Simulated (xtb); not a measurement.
F$_{2}$Lu, doublet, from a rough starting geometry (GFN-xTB shapes and energies of metal compounds can be far from the true ones) (the multiplicity is a formal guess).

Input for xtb:
```
$ xtb mol.xyz --gfn 2 --uhf 1 --opt vtight --json

# file mol.xyz
3

Lu     0.81319295     0.45604227     0.18416542
F     -0.74734116     0.72146841    -1.10485187
F     -0.01633050    -1.21354031     0.93599294
```

### Question
What does this run give for the dipole moment, total energy at the end of the optimisation?

### Answer

| Quantity | Result |
|---|---|
| dipole moment | 3.76 D |
| total energy at the end of the optimisation | -21.104586 Ry |
